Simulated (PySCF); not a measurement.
AtO: from constants to spectrum

ROHF-CCSD(T) constants of AtO, ²Π (doublet), unpaired electrons π ↑ (PySCF, scalar-relativistic core potentials, basis sets At cc-pVDZ-PP with ECP60, O cc-pVDZ; masses 209.9871 and 15.9949 u):

* ωe: 515.1 cm⁻¹
* ωexe: 3.94 cm⁻¹
* Be: 0.25882 cm⁻¹
* αe: 0.00218 cm⁻¹
* De to At + O: 1.34 eV

Q: What force constant and bond length do these constants imply?

A: Reduced mass μred = 14.863 u; k = 5.8918×10⁻⁷·μred·ωe² (u, cm⁻¹, mdyn/Å) = 2.32 mdyn/Å; Re = √(16.8576/(μred·Be)) (u, cm⁻¹, Å) = 2.093 Å.

Q: Estimate the centrifugal constant D from the Kratzer relation and find the Dunham coefficient a1.

A: D = 4Be³/ωe² = 2.61e-07 cm⁻¹; a1 = −1 − αeωe/(6Be²) = -3.79.

Correlated steps freeze 5 core orbitals. Correlated levels converge slowly with the basis: in double zeta they bind strong bonds too weakly, by up to about 1 eV, and carry superposition errors of some tenths. These are scalar-relativistic numbers at best; spin–orbit coupling would shift them, the dissociation energy most. The state was picked by a PBE0 search and need not be the measured ground state.
